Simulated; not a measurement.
Reactions of `O[SiH](F)C1CO1`.

Computed with an electronic-structure code on PBE0-D4/def2-TZVP structures; ΔE is electronic, products minus reactants. CCSD(T)/CBS adds triple-zeta CCSD(T) − MP2 to the extrapolated MP2 energy (def2 sets, frozen cores). This one scheme is used for every species. DFT in def2-TZVPP. B3LYP here is the variant with VWN-RPA as its local correlation; programs differ in this. For Ge outer-core shells are correlated without core-valence functions, which leaves a few kJ/mol of doubt a bond. Scalar relativity is left out up to krypton. Each species was taken in one conformer, which may not be the lowest.

| reaction | B3LYP-D4 (kJ/mol) |
| --- | --- |
| `O[Si@@H](F)[C@@H]1CO1` + `CN([SiH2]O)[SiH2]F` → `CN([SiH2]O)[SiH](O)F` + `F[SiH2]C1CO1` | 6 |
| `O[Si@@H](F)[C@@H]1CO1` + CH₃OH → `COC1CO1` + `O[SiH2]F` | 34 |
| `O[Si@@H](F)[C@@H]1CO1` + `[NH2][GeH3]` → `O[SiH](F)[NH][GeH3]` + `C1CO1` | -84 |
| `O[Si@@H](F)[C@@H]1CO1` + HCl → `ClC1CO1` + `O[SiH2]F` | 52 |
| `O[Si@@H](F)[C@@H]1CO1` + H₂O → `O[SiH](O)F` + `C1CO1` | -119 |
| `O[Si@@H](F)[C@@H]1CO1` + `N[Si](O)(F)F` → `O[SiH](F)N[Si](O)(F)F` + `C1CO1` | -83 |
| `O[Si@@H](F)[C@@H]1CO1` + `NBS` → `O[SiH](F)NBS` + `C1CO1` | -66 |

(1) Give the CCSD(T)/CBS values in the same order. (Estimate.)

Largest T1 diagnostic: 0.012, for `O[SiH](F)NBS`.

Results:

(1) Computed: 7, 39, -85, 56, -116, -81, -67 kJ/mol.

Wall times of runs on species here (2 to 15 atoms): PBE0-D4/def2-TZVPP single point (18 runs), 0.2 to 7.5 s each on 2 to 4 threads, plus one NVIDIA H100 GPU for 3 of the runs; PBE0-D4/def2-TZVP vibrational analysis (13 runs), 0.8 s to 3 min each on 2 to 4 threads, plus one NVIDIA H100 GPU for 2 of the runs. They ran on various AMD EPYC and Arm Neoverse processors (where recorded). Some hosts and some GPUs were shared, and the program was a development build.
